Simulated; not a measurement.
Results of a calculation; reference values are marked as such.
Species: Ra. Configuration: [Rn] 7s2. Level of theory: scalar-relativistic Kohn-Sham, LDA (Slater exchange, Perdew-Wang correlation), spin-polarised, spherical densities, finite nucleus; Fermi nuclear charge, rms radius 5.7211 fm (a radial shooting solver on a logarithmic mesh with Libxc functionals). Some entries of the table are withheld. Estimate them.

| orbital | occ. | eigenvalue (eV) | <r^2> (bohr^2) |
|---|---|---|---|
| 1s | 2 | -104041.7 | 0.0002967 |
| 2s | 2 | -19124.35 | 0.004458 |
| 2p | 6 | (1) | 0.003898 |
| 3s | 2 | -4743.803 | (2) |
| 3p | 6 | (3) | 0.03015 |
| 3d | 10 | -3118.027 | (4) |
| 4s | 2 | -1162.875 | 0.1336 |
| 4p | 6 | -887.2960 | 0.1546 |
| 4d | 10 | -592.1165 | 0.1702 |
| 4f | 14 | -272.8431 | 0.1772 |
| 5s | 2 | -242.2715 | 0.5981 |
| 5p | 6 | -159.6333 | 0.7653 |
| 5d | 10 | -69.2765 | 1.131 |
| 6s | 2 | -35.1437 | 3.127 |
| 6p | 6 | -16.7129 | 4.967 |
| 7s | 2 | (5) | 24.75 |

Answer. 
(1) 2p eigenvalue (eV): -16130.12
(2) 3s <r^2> (bohr^2): 0.02857
(3) 3p eigenvalue (eV): -3902.217
(4) 3d <r^2> (bohr^2): 0.02503
(5) 7s eigenvalue (eV): -3.4186

Cost: the calculation behind this needed 6.7 s of wall time on one thread (processor not recorded).
